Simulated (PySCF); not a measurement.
## State search for InAt

Unrestricted PBE0; In cc-pVDZ-PP with ECP28, At cc-pVDZ-PP with ECP60; scalar-relativistic core potentials (PySCF 2.14). Outer shells of the fragments: In 4d10 5s2 5p1; At 5d10 6s2 6p5.

Followed along the bond (rough minima from three points):

| 2Ms+1 | unpaired | ⟨S²⟩ at the start | R at minimum (Å) | Te (eV) |
| --- | --- | --- | --- | --- |
| 1 | none | 0.00 | 2.88 | 0.00 |
| 3 | σ ↑, π ↑ | 2.01 | 2.88 | 2.94 |

Solutions found at the starting distance of 2.815 Å, counted from the lowest of them; the search is not exhaustive and high or unbound solutions are not listed, so other states can lie among these:

| 2Ms+1 | unpaired | term | E (eV) | ⟨S²⟩ | ⟨Lz²⟩ | μ (D) |
| --- | --- | --- | --- | --- | --- | --- |
| 1 | none | ¹Σ⁺ | 0.00 | 0.00 | 0.00 | -3.04 |
| 3 | σ ↑, π ↑ | ³Π | 2.94 | 2.01 | 1.00 | -0.87 |
| 1 | σ ↓, π ↑ | mixed | 3.27 | 1.01 | 1.00 | -0.37 |
| 3 | π ↑↑ | mixed | 3.97 | 2.01 | 2.01 | 3.30 |
| 3 | π ↑↑ | mixed | 4.10 | 2.00 | 2.01 | 3.31 |
| 3 | σ ↑↑ | ³Σ⁺ | 4.49 | 2.00 | 0.00 | -0.50 |

A term symbol is given only where ⟨S²⟩ and ⟨Lz²⟩ are close to those of a pure state; real π, δ and φ orbitals otherwise mix terms. A positive dipole means In(−)At(+).

These are scalar-relativistic numbers at best; spin–orbit coupling would shift them, the dissociation energy most. Counting both spins, an empty level lies below a filled one in some of these solutions, because spin and occupation are held.

Timing: the PySCF run behind this (2 atoms in its input) took 5.1 s on one thread of Arm Neoverse V2. The host was shared with other jobs.
